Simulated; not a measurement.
C2S, SMILES `[C]=C=S` (charge 0, multiplicity 1).

Cartesian coordinates (Å):
```xyz
3

C     -1.3974     0.0080     0.0000
C     -0.0863    -0.0117     0.0000
S      1.4823    -0.0350     0.0000
```
Charge 0, multiplicity 1. This singlet is an excited state: the ground state of linear CCS is a triplet (³Σ⁻). The lowest singlet (¹Δ) has two-determinant character, and every level below starts from a single closed-shell determinant.

Frozen-core energies in 6-31g from the program at a geometry from B3LYP-D3(BJ)/def2-TZVP; the HF reference has <S^2> = 0.00 and the T1 diagnostic is 0.019.

```
level     energy (Ha)  difference from CCSDT(Q) (mHa)
--------  -----------  ------------------------------
HF         -472.98452                          249.20
MP2        -473.19694                           36.77
CCSD       -473.22033                           13.38
CCSD(T)    -473.23093                            2.78
CCSDT      -473.23206                            1.65
CCSDT(Q)   -473.23372                            0.00
```
